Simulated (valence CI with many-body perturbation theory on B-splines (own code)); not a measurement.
**E1 line list for Db III**

Calculated by configuration interaction combined with many-body perturbation theory (CI+MBPT): three valence electrons over a frozen Dirac-Fock core [Rn] 5f14, radial functions for each j: 7 s, 7 p, 8 d, 6 f, 4 g, 1 h, with the one-electron correlation potential Σ1, the two-electron term Σ2, the three-electron term Σ3, Breit, model QED; selected CI, second order for the rest, scaled by the run's own slope (own B-spline code, finite nucleus).

No measured spectrum was set against this ion. As an estimate, terms of the open shell hold to 2 to 4 % of their energy, and close levels can change places; different configurations can be misplaced against each other by 1,000 to 8,000 cm⁻¹.

Lines 351 to 400 of 575 in falling wavelength, among levels below 137953 cm⁻¹, chosen from the strongest by gf and those to the six lowest levels. Wavelengths and rates use the calculated energies, so an error of 2000 cm⁻¹ moves a line at 158.6 nm by 3.2 % and its rate by three times that or more. Electric multipoles are in the length gauge, E1 and E2 with the static RPA response of the core. Weak lines are less certain than strong ones. Lines between different terms over intervals too small for the method are left out, as are lines whose strength nearly cancels. Where a level lies close to another of its J and parity, the split of strength between their lines is uncertain. The highest levels of a list are the least certain.

Levels are named by their leading jj configuration (3d3/2^4 stands for four electrons in 3d with j = 3/2), which in mixed levels can hold well under half, so a name can repeat and another be missing. Letters in brackets count levels of one name in rising energy.

| λ vac (nm) | Upper | Lower | A (s⁻¹) | S (a.u.) with core polarisation | S without |
| --- | --- | --- | --- | --- | --- |
| 158.6 | (6d3/2 6d5/2 7d3/2) J=7/2 [b] | (6d3/2 6d5/2 7p1/2) J=5/2 [b] | 1.27e+08 | 1.99e+00 | 2.21e+00 |
| 158.4 | (6d3/2^2 7d5/2) J=5/2 [d] | (6d3/2 7s 7p3/2) J=3/2 [b] | 2.82e+08 | 3.32e+00 | 3.74e+00 |
| 157.6 | (6d3/2 7s 7p3/2) J=3/2 [b] | (6d5/2 7s^2) J=5/2 | 1.27e+08 | 9.80e-01 | 1.21e+00 |
| 157.3 | (6d5/2^2 7p3/2) J=7/2 [a] | (6d3/2 6d5/2^2) J=7/2 [b] | 1.79e+08 | 2.75e+00 | 3.35e+00 |
| 157.0 | (6d3/2 7s 7p3/2) J=5/2 [a] | (6d3/2^2 7s) J=5/2 | 3.04e+07 | 3.48e-01 | 4.36e-01 |
| 156.8 | (6d3/2 6d5/2 7d3/2) J=9/2 [a] | (6d3/2 6d5/2 7p1/2) J=9/2 | 1.15e+08 | 2.20e+00 | 2.42e+00 |
| 156.6 | (6d3/2 6d5/2 7p1/2) J=7/2 [b] | (6d3/2^2 7s) J=5/2 | 3.57e+07 | 5.41e-01 | 6.99e-01 |
| 156.5 | (6d3/2 7s 8s) J=5/2 | (6d3/2^2 7p1/2) J=5/2 | 3.00e+08 | 3.41e+00 | 3.35e+00 |
| 155.8 | (6d5/2^2 7p3/2) J=5/2 [a] | (6d3/2 6d5/2^2) J=7/2 [b] | 4.25e+08 | 4.76e+00 | 5.73e+00 |
| 155.4 | (6d3/2 6d5/2 7p3/2) J=7/2 [c] | (6d3/2^2 6d5/2) J=7/2 | 3.29e+08 | 4.88e+00 | 6.00e+00 |
| 154.9 | (6d3/2^2 7d5/2) J=9/2 | (6d5/2 7s 7p1/2) J=7/2 | 1.12e+08 | 2.06e+00 | 2.25e+00 |
| 154.8 | (6d3/2^2 7d5/2) J=5/2 [c] | (6d3/2 7s 7p3/2) J=7/2 | 2.25e+08 | 2.47e+00 | 3.00e+00 |
| 154.2 | (6d3/2 7s 8s) J=5/2 | (6d3/2 7s 7p1/2) J=3/2 [b] | 3.07e+08 | 3.33e+00 | 3.24e+00 |
| 154.1 | (6d5/2^2 7p1/2) J=7/2 | (6d3/2 6d5/2 7s) J=7/2 [a] | 9.26e+07 | 1.34e+00 | 1.69e+00 |
| 153.8 | (6d5/2^2 7p3/2) J=9/2 | (6d3/2^2 6d5/2) J=9/2 [b] | 5.26e+08 | 9.45e+00 | 1.17e+01 |
| 153.7 | (6d5/2^2 7p1/2) J=9/2 | (6d3/2 6d5/2 7s) J=7/2 [a] | 2.71e+08 | 4.85e+00 | 6.16e+00 |
| 153.1 | (6d5/2 7s 8s) J=7/2 [b] | (6d5/2 7s 7p1/2) J=7/2 | 1.58e+08 | 2.23e+00 | 2.20e+00 |
| 152.4 | (6d3/2 6d5/2 7p3/2) J=9/2 [a] | (6d3/2 6d5/2 7s) J=9/2 | 2.49e+08 | 4.35e+00 | 5.50e+00 |
| 152.0 | (6d3/2 6d5/2 7p3/2) J=5/2 [a] | (6d3/2 6d5/2 7s) J=5/2 [a] | 4.33e+08 | 4.50e+00 | 5.51e+00 |
| 151.9 | (6d5/2^2 7p3/2) J=9/2 | (6d3/2 6d5/2^2) J=7/2 [a] | 2.52e+08 | 4.36e+00 | 5.39e+00 |
| 151.7 | (6d3/2 6d5/2 7p1/2) J=5/2 [c] | (6d3/2^2 7s) J=5/2 | 7.94e+07 | 8.21e-01 | 1.04e+00 |
| 151.5 | (6d3/2 6d5/2 7d3/2) J=5/2 [b] | (6d3/2 6d5/2 7p1/2) J=5/2 [b] | 1.82e+08 | 1.87e+00 | 2.11e+00 |
| 151.1 | (6d3/2 7s 7d3/2) J=3/2 [b] | (6d3/2^2 7p1/2) J=3/2 | 3.85e+08 | 2.62e+00 | 2.88e+00 |
| 150.8 | (6d3/2 7s 7p3/2) J=7/2 | (6d3/2^2 7s) J=5/2 | 2.43e+08 | 3.29e+00 | 4.01e+00 |
| 149.9 | (6d3/2 6d5/2 7p3/2) J=3/2 [e] | (6d5/2^2 7s) J=5/2 | 2.69e+08 | 1.79e+00 | 2.17e+00 |
| 149.7 | (6d5/2^2 7p3/2) J=11/2 | (6d3/2^2 6d5/2) J=9/2 [b] | 4.44e+08 | 8.81e+00 | 1.09e+01 |
| 149.6 | (6d3/2 6d5/2 7d3/2) J=9/2 [b] | (6d3/2 6d5/2 7p1/2) J=7/2 [b] | 2.37e+08 | 3.92e+00 | 4.26e+00 |
| 149.4 | (6d3/2^2 7p3/2) J=3/2 [a] | (6d3/2^2 7s) J=5/2 | 1.12e+08 | 7.36e-01 | 9.09e-01 |
| 149.3 | (6d3/2 6d5/2 7p3/2) J=7/2 [c] | (6d3/2 6d5/2 7s) J=7/2 [b] | 6.55e+08 | 8.62e+00 | 1.06e+01 |
| 149.2 | (6d3/2^2 7p3/2) J=3/2 [a] | (6d3/2^2 7s) J=3/2 [b] | 1.44e+08 | 9.43e-01 | 1.18e+00 |
| 149.2 | (6d5/2 7s 8s) J=5/2 [a] | (6d5/2 7s 7p1/2) J=5/2 | 2.27e+08 | 2.24e+00 | 2.29e+00 |
| 149.2 | (6d3/2^2 8s) J=3/2 | (6d3/2 7s 7p1/2) J=5/2 | 2.81e+08 | 1.84e+00 | 1.74e+00 |
| 148.8 | (6d5/2 7s 8s) J=7/2 [b] | (6d5/2 7s 7p1/2) J=5/2 | 1.72e+08 | 2.24e+00 | 2.20e+00 |
| 148.8 | (6d3/2 7s 7d5/2) J=9/2 | (6d3/2 6d5/2 7p1/2) J=7/2 [a] | 2.45e+08 | 3.98e+00 | 4.18e+00 |
| 148.8 | (6d3/2^2 8s) J=5/2 | (6d3/2 7s 7p1/2) J=5/2 | 3.75e+08 | 3.65e+00 | 3.53e+00 |
| 148.3 | (6d5/2 7s 7d3/2) J=7/2 [b] | (6d3/2 6d5/2 7p1/2) J=5/2 [b] | 3.00e+08 | 3.87e+00 | 4.12e+00 |
| 146.9 | (6d3/2 6d5/2 7p3/2) J=9/2 [b] | (6d3/2 6d5/2 7s) J=7/2 [b] | 1.88e+08 | 2.94e+00 | 3.59e+00 |
| 146.6 | (6d5/2 7s 7d5/2) J=11/2 | (6d3/2 6d5/2 7p1/2) J=9/2 | 3.39e+08 | 6.33e+00 | 6.75e+00 |
| 146.1 | (6d5/2 7s 7p3/2) J=5/2 [a] | (6d3/2 6d5/2 7s) J=7/2 [a] | 9.93e+07 | 9.18e-01 | 1.11e+00 |
| 146.0 | (6d3/2^2 7d3/2) J=7/2 | (6d3/2^2 7p1/2) J=5/2 | 2.93e+08 | 3.60e+00 | 3.85e+00 |
| 145.6 | (6d3/2 6d5/2 7d3/2) J=7/2 [a] | (6d3/2 6d5/2 7p1/2) J=7/2 [a] | 2.99e+08 | 3.65e+00 | 3.84e+00 |
| 145.2 | (6d3/2 6d5/2 7d3/2) J=7/2 [c] | (6d3/2 6d5/2 7p1/2) J=7/2 [b] | 3.06e+08 | 3.69e+00 | 3.94e+00 |
| 145.1 | (6d3/2^2 7d3/2) J=3/2 [a] | (6d3/2^2 7p1/2) J=3/2 | 2.86e+08 | 1.72e+00 | 1.94e+00 |
| 145.0 | (6d5/2 7s 7p3/2) J=5/2 [a] | (6d5/2 7s^2) J=5/2 | 1.11e+08 | 1.00e+00 | 1.23e+00 |
| 144.8 | (6d3/2 6d5/2 7p3/2) J=7/2 [a] | (6d3/2 6d5/2 7s) J=7/2 [a] | 2.24e+08 | 2.68e+00 | 3.36e+00 |
| 144.7 | (6d3/2 6d5/2 7d3/2) J=9/2 [b] | (6d3/2 6d5/2 7p1/2) J=9/2 | 1.27e+08 | 1.90e+00 | 1.94e+00 |
| 144.6 | (6d5/2 7s 7p3/2) J=5/2 [b] | (6d3/2 6d5/2 7s) J=5/2 [a] | 5.69e+08 | 5.09e+00 | 6.27e+00 |
| 144.6 | (6d3/2 6d5/2 7d3/2) J=5/2 [c] | (6d3/2 6d5/2 7p1/2) J=7/2 [b] | 1.96e+08 | 1.75e+00 | 1.84e+00 |
| 144.4 | (6d3/2^2 7p3/2) J=5/2 | (6d3/2^2 7s) J=5/2 | 5.06e+08 | 4.51e+00 | 5.57e+00 |
| 144.2 | (6d3/2 6d5/2 7p3/2) J=3/2 [b] | (6d3/2 6d5/2 7s) J=5/2 [a] | 7.74e+08 | 4.59e+00 | 5.58e+00 |

Time and hardware: the calculation behind this took 2.4 min of wall time on one thread of Intel Xeon at 2.3 GHz. The host was shared, so the time is rough.
